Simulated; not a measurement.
Input:

Input:
```yaml
crystal:
  periodic: [false, false, false]
  atoms:
    - {symbol: B, position_ang: [0.87904249, 0.00241019, 0.00169960]}
    - {symbol: B, position_ang: [-0.87904249, -0.00241019, -0.00169960]}
    - {symbol: H, position_ang: [-0.00266327, 0.97413916, -0.00396112]}
    - {symbol: H, position_ang: [1.45447647, 0.00820186, 1.03912348]}
    - {symbol: H, position_ang: [1.45850688, -0.00021494, -1.03349131]}
    - {symbol: H, position_ang: [0.00266327, -0.97413916, 0.00396112]}
    - {symbol: H, position_ang: [-1.45850688, 0.00021494, 1.03349131]}
    - {symbol: H, position_ang: [-1.45447647, -0.00820186, -1.03912348]}
basis:
  gaussian:
    orbitals: def2-TZVPD
hamiltonian:
  xc: {name: B3LYP}
output: {forces: true}
```

Q: What final total energy does it print?

A: -53.31101 Eh (B3LYP/def2-TZVPD). The basis has 128 functions.
